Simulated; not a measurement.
Values are calculated unless marked as measured or tabulated.
Species: Bk V. Configuration: [Rn] 5f7 (the NIST ground configuration). Level of theory: Dirac Kohn-Sham, PBE, spin-unpolarised, spherical densities, finite nucleus; open shells are shared between the two j in proportion to 2j + 1; Fermi nuclear charge, rms radius 5.82 fm (estimated from 0.836 A^(1/3) + 0.57 fm) (a radial shooting solver on a logarithmic mesh with Libxc functionals).

Unscreened Slater integrals over Kohn-Sham orbitals (cm^-1). Large and small components are both included. Empty in this configuration: 6d3/2.

| integral | value |
|---|---|
| F0(5f7/2,5f7/2) | 176700 |
| F2(5f7/2,5f7/2) | 88401 |
| F4(5f7/2,5f7/2) | 57877 |
| F6(5f7/2,5f7/2) | 42542 |
| F0(5f7/2,5f5/2) | 178700 |
| F2(5f7/2,5f5/2) | 89412 |
| F4(5f7/2,5f5/2) | 58558 |
| G2(5f7/2,5f5/2) | 89282 |
| G4(5f7/2,5f5/2) | 58488 |
| G6(5f7/2,5f5/2) | 43003 |
| F0(5f7/2,6p3/2) | 137290 |
| F2(5f7/2,6p3/2) | 59868 |
| G2(5f7/2,6p3/2) | 36931 |
| G4(5f7/2,6p3/2) | 27812 |
| F0(5f7/2,6p1/2) | 151550 |
| G4(5f7/2,6p1/2) | 37791 |
| F0(5f7/2,6d3/2) | 111590 |
| F2(5f7/2,6d3/2) | 39668 |
| G3(5f7/2,6d3/2) | 17131 |
| G5(5f7/2,6d3/2) | 13133 |
| F0(5f5/2,5f5/2) | 180780 |
| F2(5f5/2,5f5/2) | 90518 |
| F4(5f5/2,5f5/2) | 59319 |
| F0(5f5/2,6p3/2) | 138090 |
| F2(5f5/2,6p3/2) | 59296 |
| G2(5f5/2,6p3/2) | 35429 |
| G4(5f5/2,6p3/2) | 26857 |
| F0(5f5/2,6p1/2) | 152660 |
| G2(5f5/2,6p1/2) | 50310 |
| F0(5f5/2,6d3/2) | 112000 |
| F2(5f5/2,6d3/2) | 38959 |
| G1(5f5/2,6d3/2) | 20504 |
| G3(5f5/2,6d3/2) | 16252 |
| F0(6p3/2,6p3/2) | 120580 |
| F2(6p3/2,6p3/2) | 66408 |
| F0(6p3/2,6p1/2) | 128210 |
| G2(6p3/2,6p1/2) | 65533 |
| F0(6p3/2,6d3/2) | 103180 |
| F2(6p3/2,6d3/2) | 52985 |
| G1(6p3/2,6d3/2) | 62393 |
| G3(6p3/2,6d3/2) | 39381 |
| F0(6p1/2,6p1/2) | 138390 |
| F0(6p1/2,6d3/2) | 107170 |
| G1(6p1/2,6d3/2) | 49590 |
| F0(6d3/2,6d3/2) | 92516 |
| F2(6d3/2,6d3/2) | 50354 |

Run time: the run behind this took 0.2 s of wall time on one thread (processor not recorded).
